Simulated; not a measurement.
Results of a calculation; reference values are marked as such.
Sb V, 47 electrons, occupied as [Kr] 4d10 4f1 (not the ground configuration). Code: a radial shooting solver on a logarithmic mesh with Libxc functionals. Model: Dirac Kohn-Sham, PBEsol, spin-unpolarised, spherical densities, finite nucleus; open shells fill j = l - 1/2 first; Fermi nuclear charge, rms radius 4.6802 fm.

Normalised radial functions P(r) = r R(r) (large component), r in bohr:

```
   r/bohr * 4s1/2, o 4f7/2 (the largest magnitude, 1.3, reaches the edge; | marks zero, & curves that meet)
0.0009808                             o*
 0.001133                             o*
 0.001308                             o *
 0.001511                             o *
 0.001759                             o *
 0.002031                             o *
 0.002346                             o *
 0.002709                             o  *
 0.003129                             o  *
 0.003613                             o  *
 0.004207                             o   *
 0.004858                             o   *
  0.00561                             o    *
 0.006479                             o    *
 0.007483                             o    *
 0.008642                             o     *
  0.01006                             o     *
  0.01162                             o     *
  0.01342                             o     *
   0.0155                             o     *
   0.0179                             o     *
  0.02067                             o    *
  0.02387                             o   *
  0.02779                             o  *
  0.03209                             o*
  0.03706                            *o
   0.0428                          *  o
  0.04943                        *    o
  0.05709                      *      o
  0.06646                    *        o
  0.07676                   *         o
  0.08864                   *         o
   0.1024                    *        o
   0.1182                       *     o
   0.1365                            *o
    0.159                             |o  *
   0.1836                             |o       *
    0.212                             |o            *
   0.2448                             |o             *
   0.2828                             | o           *
   0.3266                             |  o      *
   0.3802                             | *o
   0.4391                      *      |   o
   0.5071             *               |    o
   0.5856      *                      |     o
   0.6763  *                          |      o
    0.781  *                          |       o
    0.902     *                       |       o
     1.05           *                 |        o
    1.213                *            |         o
    1.401                     *       |          o
    1.617                         *   |          o
    1.868                           * |           o
    2.157                            *|           o
    2.511                             *           o
      2.9                             *          o
     3.35                             *         o
    3.869                             *       o
    4.468                             *     o
     5.16                             *   o
    6.007                             * o
    6.937                             *o
    8.012                             &
    9.252                             &
```

4s1/2: eigenvalue -193.41 eV, 3 radial nodes at r = 0.0355, 0.142, 0.392 bohr, <r> = 0.790 bohr, 90 % of the charge inside 1.14 bohr. 4f7/2 (empty): eigenvalue -20.385 eV, 0 radial nodes, <r> = 2.58 bohr, 90 % of the charge inside 4.18 bohr.

The calculation behind this took 0.12 s on one thread (processor not recorded).
